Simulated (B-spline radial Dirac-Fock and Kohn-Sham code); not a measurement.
# Magnetic form factor of the 3d shell of Cm⁷⁴⁺

System: curium as Cm⁷⁴⁺ in the configuration [Ar] 3d4.

These are calculated numbers from an atomic code on a B-spline grid; the model is Dirac-Fock densities. ⟨j_K⟩ is the integral of the 3d radial density with the spherical Bessel function j_K(4πsr), s = sin θ/λ.

```tsv
s (Å⁻¹)	⟨j0⟩	⟨j2⟩	⟨j4⟩
0	1.0000	0.0000	0.0000
0.05	0.9997	0.0001	0.0000
0.1	0.9987	0.0005	0.0000
0.15	0.9971	0.0011	0.0000
0.2	0.9949	0.0020	0.0000
0.25	0.9920	0.0032	0.0000
0.3	0.9886	0.0046	0.0000
0.35	0.9845	0.0062	0.0000
0.4	0.9798	0.0081	0.0000
0.45	0.9745	0.0102	0.0000
0.5	0.9686	0.0125	0.0001
0.6	0.9551	0.0178	0.0001
0.7	0.9393	0.0239	0.0002
0.8	0.9215	0.0308	0.0004
0.9	0.9017	0.0384	0.0006
1	0.8801	0.0467	0.0010
1.1	0.8568	0.0554	0.0014
1.2	0.8320	0.0646	0.0019
1.4	0.7785	0.0839	0.0034
1.6	0.7209	0.1039	0.0055
```

Radial moments of the shell: ⟨r²⟩ = 0.01733, ⟨r⁴⟩ = 0.0005018, ⟨r⁶⟩ = 2.185e-05 in powers of bohr.
